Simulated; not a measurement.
Calculated with an electronic-structure code (gas phase, PBE0-D4/def2-TZVP geometries, no zero-point term in ΔE). CCSD(T)/CBS is the MP2 limit (def2-TZVPP, def2-QZVPP) plus CCSD(T) − MP2 in def2-TZVPP, frozen cores. This one scheme is used for every species. DFT in def2-TZVPP. B3LYP here is the variant with VWN-RPA as its local correlation; programs differ in this. One conformer a species, not always the lowest.

`C=C[SiH](C)O[SiH3]` + NH₃ → `C[SiH](N)O[SiH3]` + `C=C`  (ligand exchange at the Si–C bond)

| level | ΔE (kcal/mol) | difference from CCSD(T)/CBS |
| --- | --- | --- |
| r2SCAN-D4 | -14.2 | -0.1 |
| PBE0-D4 | -13.3 | 0.8 |
| B3LYP-D4 | -14.2 | -0.1 |
| ωB97M-V | -14.7 | -0.6 |
| PBE | -13.6 | 0.5 |
| PBE0 | -14.2 | -0.1 |
| HF/def2-TZVPP | -17.0 | -2.9 |
| MP2/def2-TZVPP | -14.2 | -0.1 |
| CCSD/def2-TZVPP | -14.6 | -0.5 |
| CCSD(T)/def2-TZVPP | -14.1 | 0.0 |
| HF/def2-QZVPP | -17.1 | -3.0 |
| MP2/def2-QZVPP | -14.2 | -0.1 |
| SCS-MP2/def2-QZVPP | -14.6 | -0.5 |
| HF/CBS(def2) | -17.1 | -3.0 |
| MP2/CBS(def2) | -14.1 | 0.0 |
| CCSD/CBS(def2) | -14.6 | -0.5 |
| CCSD(T)/CBS | -14.1 | 0 |

Largest T1 diagnostic among the species: 0.011.

In def2-TZVPP, CCSD(T) changes the Hartree–Fock value by +2.9 kcal/mol (the triples alone add +0.5 kcal/mol) and MP2 changes it by +2.9 kcal/mol. The D4 term adds +1.3 kcal/mol with B3LYP and +0.8 kcal/mol with PBE0; it sums over pairs of atoms, weighted by their polarisabilities, and B3LYP, whose exchange is more repulsive, gets the larger term.

CCSD(T)/CBS has its own doubt, a few kJ/mol and more with outer-core shells, so smaller differences from it don't rank the levels.

Wall-clock times of runs on species here (4 to 16 atoms): PBE0-D4/def2-TZVPP single point (4 runs), 0.46 to 8 s each on 2 to 3 threads, plus one NVIDIA H100 GPU for 2 of the runs; PBE0-D4/def2-TZVP relaxation (4 runs), 2.4 s to 1.8 min each on 2 to 3 threads, plus one NVIDIA H100 GPU for 2 of the runs. The processor was AMD EPYC 7R13 (where recorded). Some hosts and some GPUs were shared with other jobs. The program was a development build.
